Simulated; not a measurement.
Results of a calculation; reference values are marked as such.
K I, configuration [Ar] 4p1 (not the ground configuration). Level of theory: non-relativistic Kohn-Sham, r2SCAN, spin-polarised, spherical densities, point nucleus; open shells are filled with parallel spins first; meta-GGA in the generalised Kohn-Sham scheme (a radial shooting solver on a logarithmic mesh with Libxc functionals).

Radial electron density D(r) = 4 pi r^2 rho(r):

r (bohr)  D(r) (e/bohr)   spin D(r)
0.003063         0.4764  0.00000318
0.003566         0.6335  0.00000423
0.004118         0.8274  0.00000554
0.004794          1.093  0.00000732
0.005537          1.417  0.00000952
0.006394          1.830   0.0000123
0.007444          2.383   0.0000161
0.008597          3.042   0.0000207
0.01001           3.908   0.0000268
0.01156           4.915   0.0000340
0.01335           6.125   0.0000431
0.01554           7.641   0.0000549
0.01795           9.305   0.0000688
0.02089           11.28   0.0000872
0.02413           13.32    0.000109
0.02786           15.44    0.000137
0.03244           17.63    0.000176
0.03746           19.51    0.000226
0.04361           21.07    0.000301
0.05037           21.96    0.000402
0.05817           22.14    0.000549
0.06772           21.52    0.000775
0.07821           20.26     0.00108
0.09105           18.54     0.00153
0.1051            16.96     0.00208
0.1214            15.94     0.00277
0.1414            15.90     0.00357
0.1633            16.99     0.00431
0.1901            19.04     0.00488
0.2195            21.19     0.00500
0.2535            22.64     0.00453
0.2951            22.57     0.00335
0.3408            20.62     0.00182
0.3936            17.09    0.000401
0.4582            12.58   -0.000149
0.5292            8.700    0.000988
0.6161            6.026     0.00433
0.7115            5.164     0.00896
0.8217            5.539      0.0138
0.9566            6.397      0.0166
1.105             6.800      0.0156
1.286             6.368      0.0106
1.485             5.237     0.00401
1.715             3.772    -0.00119
1.997             2.307    -0.00153
2.306             1.258     0.00546
2.685            0.5785      0.0222
3.101            0.2650      0.0479
3.581            0.1510      0.0802
4.169            0.1341       0.116
4.814            0.1565       0.153
5.605            0.1716       0.171
6.473            0.1676       0.168
7.475            0.1414       0.141
8.703           0.09835      0.0983
10.05           0.05686      0.0569
11.7            0.02497      0.0250
13.51          0.008953     0.00895
15.61          0.002486     0.00249
18.17         0.0004788    0.000479

D(r) has 4 maxima, at r = 0.0559, 0.272, 1.11, 5.88 bohr, and minima at 0.132, 0.723, 4.04 bohr, inside which lie 2.16, 10.34, 18.09 electrons.

Timing: the run behind this took 0.31 s of wall time on one thread (processor not recorded).
